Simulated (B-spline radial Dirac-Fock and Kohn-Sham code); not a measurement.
**Photoemission from Sg⁶⁺ at 7750 eV, detector at θ = 45°, φ = 0°**

System: the Sg⁶⁺ ion in the configuration [Rn] 5f14 (predicted ground configuration). These are calculated numbers from a radial atomic solver; the model is Dirac-Hartree-Slater photoionisation with a Latter tail; cross sections with all multipoles, angular parameters from the dipole term and its interference with E2. Thresholds are orbital energies of the model. For linearly polarised light dσ/dΩ = σ/(4π) [1 + β P₂(cos θ) + (δ + γ cos²θ) sin θ cos φ], with θ from the polarisation vector and φ the angle between the beam and the projection of the electron momentum on the plane normal to the polarisation. The dipole factor is 1 + βP₂ and the non-dipole term is the rest of the bracket. Open shells are filled statistically over j.

```tsv
subshell	threshold (eV)	σ (kb)	β	γ	δ	dipole factor	non-dipole term	dσ/dΩ (kb/sr)
3p3/2	6413.2	34.0	1.06	0.26	0.051	1.265	+0.127	3.77
3d3/2	5719.0	46.9	0.94	-0.33	0.046	1.236	-0.084	4.30
3d5/2	5366.8	60.1	1.15	-0.16	0.048	1.288	-0.021	6.06
4s	2487.7	2.98	1.49	0.76	-0.010	1.374	+0.263	0.388
4p1/2	2276.9	3.92	1.64	0.16	-0.025	1.410	+0.040	0.453
4p3/2	1738.3	9.76	1.60	-0.06	0.010	1.400	-0.013	1.08
4d3/2	1404.7	9.42	1.40	0.30	0.084	1.349	+0.164	1.13
4d5/2	1312.3	12.1	1.37	0.48	0.071	1.342	+0.219	1.51
4f5/2	871.8	3.67	1.02	1.16	0.249	1.256	+0.586	0.537
4f7/2	845.0	4.38	0.98	1.21	0.254	1.244	+0.606	0.644
5s	664.6	0.942	1.53	0.51	-0.012	1.384	+0.171	0.117
5p1/2	573.0	1.17	1.71	0.06	-0.024	1.427	+0.003	0.133
5p3/2	425.1	2.65	1.66	-0.04	0.014	1.415	-0.005	0.298
5d3/2	290.0	2.14	1.45	0.41	0.081	1.363	+0.202	0.267
5d5/2	268.4	2.72	1.38	0.58	0.069	1.346	+0.254	0.346
5f5/2	112.8	0.598	1.02	1.19	0.239	1.255	+0.590	0.0878
5f7/2	108.8	0.702	0.97	1.24	0.245	1.242	+0.611	0.103
6s	168.8	0.218	1.55	0.45	-0.012	1.386	+0.151	0.0267
6p1/2	137.9	0.240	1.72	0.04	-0.023	1.431	-0.002	0.0273
6p3/2	109.3	0.494	1.68	-0.03	0.014	1.419	-0.002	0.0557
```
